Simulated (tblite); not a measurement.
C3H8BNO2.
Numbering: `[CH2:1]=[N:2][B:3]([O:4][CH3:5])[O:6][CH3:7]` (hydrogens: H8, H9 on C1; H10, H11, H12 on C5; H13, H14, H15 on C7)

Structure used (GFN2-xTB), in Å, numbered top down from 1:
```xyz
15
C3H8BNO2 angstrom
C      2.4078   -0.9665   -0.1037
N      1.2843   -0.6466    0.3164
B     -0.0307   -0.3471   -0.1359
O     -0.8800   -1.3872   -0.3569
C     -2.2497   -1.1586   -0.6045
O     -0.5003    0.9354   -0.2064
C      0.3212    2.0573   -0.0057
H      2.6631   -1.0938   -1.1618
H      3.2175   -1.1341    0.6050
H     -2.6715   -2.0966   -0.9673
H     -2.3882   -0.3733   -1.3511
H     -2.7595   -0.8582    0.3146
H     -0.3132    2.8710    0.3494
H      0.7910    2.3538   -0.9488
H      1.1038    1.8526    0.7291
```

Level: GFN2-xTB in tblite, geometry and Hessian alike; calculated harmonic values, unscaled, isolated species. Against measured fundamentals such values can be off by several per cent, at times by over 20. One conformer, not necessarily the lowest.

Harmonic wavenumbers (cm⁻¹): 44.6, 54.7, 90.5, 117.6, 157.1, 164.6, 218.2, 240.9, 354.5, 479.0, 561.4, 581.1, 704.7, 1000.5, 1034.5, 1082.0, 1127.8, 1133.0, 1141.8, 1147.6, 1155.8, 1225.0, 1237.4, 1402.2, 1410.6, 1461.8, 1463.5, 1473.7, 1479.9, 1482.3, 1841.2, 2851.4, 2930.5, 2943.9, 2951.4, 2956.8, 2962.1, 2982.6, 2987.3.

A = 3278, B = 2218, C = 1375 MHz; mass 101.065 u (most abundant isotopes); point group C1, symmetry number 1.

**Question.** What is the zero-point energy?

**Answer.** Half the sum of the wavenumbers: 25318 cm⁻¹ = 302.87 kJ/mol.

**Question.** Give the ideal-gas entropy at 298.15 K and 1 bar in the rigid-rotor, harmonic-oscillator model (classical rotation).

**Answer.** Translation 166.42, rotation 116.59, vibration 122.04: S = 405.1 J/(mol K).

**Question.** And Cp and H(298.15 K) − H(0)?

**Answer.** Cp = 135.13 J/(mol K), of which vibrations give 101.87 (their classical limit is 39 R = 324.3); H(298.15 K) − H(0) = 27.62 kJ/mol without the zero-point energy, 17.70 from vibrations.

**Question.** Blend soft modes into free rotors: weight 1/[1 + (100 cm⁻¹/ν̃)⁴] for the oscillator and the rest for a rotor with moment μB/(μ + B), μ = h/(8π²ν), B = 10⁻⁴⁴ kg m². What vibrational entropy results?

**Answer.** 109.42 J/(mol K) in place of 122.04, which changes −T·S at 298.15 K by +3.76 kJ/mol.

**Question.** How do the functions run with temperature in this model?

**Answer.** 
```csv
T (K),S (J/(mol K)),Cp (J/(mol K)),H − H(0) (kJ/mol),G − H(0) (kJ/mol),ln q(vib)
100,290.0,83.1,5.86,-23.14,2.17
200,356.5,110.2,15.60,-55.70,5.05
300,405.9,135.6,27.87,-93.90,7.58
500,487.7,188.0,60.35,-183.51,12.03
800,589.3,244.3,125.87,-345.59,17.97
1000,646.7,269.5,177.38,-469.31,21.57
```

q(vib) and H(0) count from the zero-point level.

**Question.** Which modes carry the vibrational entropy at 298.15 K?

**Answer.** 44.6 cm⁻¹: 21.10; 54.7 cm⁻¹: 19.41; 90.5 cm⁻¹: 15.27; 117.6 cm⁻¹: 13.14; 157.1 cm⁻¹: 10.81; 164.6 cm⁻¹: 10.44 J/(mol K); the other 33 give 31.87 together.

Hindered rotation and anharmonicity are outside this model. Other conformers, if any are populated, would add a mixing term that is left out. The structure is chiral; the term R ln 2 for an equal mix with its mirror image is left out.

Timing: the GFN2-xTB harmonic vibrations run behind this (15 atoms in its input) took 0.59 s (wall time) on one thread of Arm Neoverse N1, with a peak memory of 0.18 GiB. The host was shared with other jobs.
